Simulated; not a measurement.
A relaxation, step by step

CH₂BrClF (charge -1), closed shell, PBE0-D4/def2-TZVPD. Settings:

```yaml
hamiltonian: {xc: pbe0, dispersion: d4}
relax: {f_tol: 0.005, max_steps: 200}
```

Start, a step off a saddle point along its unstable mode:

Br1  (-0.894, -2.154, 0.058)
C2  (-0.115, -0.280, -0.099)
F3  (0.047, 0.082, -1.378)
Cl4  (0.929, 2.254, 0.573)
H5  (0.891, -0.314, 0.432)
H6  (-0.858, 0.412, 0.415)
(Å)

```tsv
step	energy less the last (meV)	largest force component (eV/Å)
1	229.1	1.539
2	57.2	0.444
3	26.9	0.244
4	10.5	0.117
5	3.5	0.047
6	1.3	0.122
7	0.1	0.019
8	0.0	0.004
```

Step 2, positions (Å) and forces (eV/Å):

```json
{"atom": "Br1", "x": "-0.890", "y": "-2.145", "z": "0.055", "Fx": "0.070", "Fy": "0.176", "Fz": "0.258"}
{"atom": "C2", "x": "-0.116", "y": "-0.282", "z": "-0.098", "Fx": "-0.048", "Fy": "-0.120", "Fz": "-0.115"}
{"atom": "F3", "x": "-0.020", "y": "-0.082", "z": "-1.429", "Fx": "0.096", "Fy": "0.237", "Fz": "0.221"}
{"atom": "Cl4", "x": "0.980", "y": "2.380", "z": "0.712", "Fx": "0.020", "Fy": "0.049", "Fz": "0.064"}
{"atom": "H5", "x": "0.868", "y": "-0.286", "z": "0.389", "Fx": "-0.444", "Fy": "-0.015", "Fz": "-0.218"}
{"atom": "H6", "x": "-0.822", "y": "0.415", "z": "0.372", "Fx": "0.307", "Fy": "-0.327", "Fz": "-0.210"}
```

Step 6, positions (Å) and forces (eV/Å):

```tsv
atom	x	y	z	Fx	Fy	Fz
Br1	-0.852	-2.045	0.369	0.050	0.119	-0.048
C2	-0.123	-0.301	-0.233	-0.014	-0.035	-0.075
F3	-0.104	-0.288	-1.591	-0.014	-0.031	0.122
Cl4	0.971	2.367	1.123	-0.011	-0.026	-0.008
H5	0.879	-0.209	0.174	-0.007	-0.013	0.004
H6	-0.772	0.476	0.158	-0.004	-0.014	0.004
```

Step 7, positions (Å) and forces (eV/Å):

```
atom       x       y       z      Fx      Fy      Fz
 Br1  -0.842  -2.020   0.394  -0.008  -0.019   0.008
  C2  -0.121  -0.298  -0.244  -0.001  -0.003   0.000
  F3  -0.114  -0.313  -1.600   0.003   0.007   0.000
 Cl4   0.961   2.344   1.155  -0.003  -0.007  -0.002
  H5   0.883  -0.199   0.155  -0.003   0.014  -0.003
  H6  -0.767   0.486   0.139   0.012   0.008  -0.003
```

Last step (8):

```
6
angstrom
Br -0.8407 -2.0179 0.3996
C -0.1209 -0.2974 -0.2456
F -0.1155 -0.3163 -1.6016
Cl 0.9584 2.3383 1.1607
H 0.8840 -0.1953 0.1515
H -0.7651 0.4886 0.1354
```

Hardware: 4 CPU threads of a Oxide Virtual Turin-like, shared host. Wall time about 21 s.
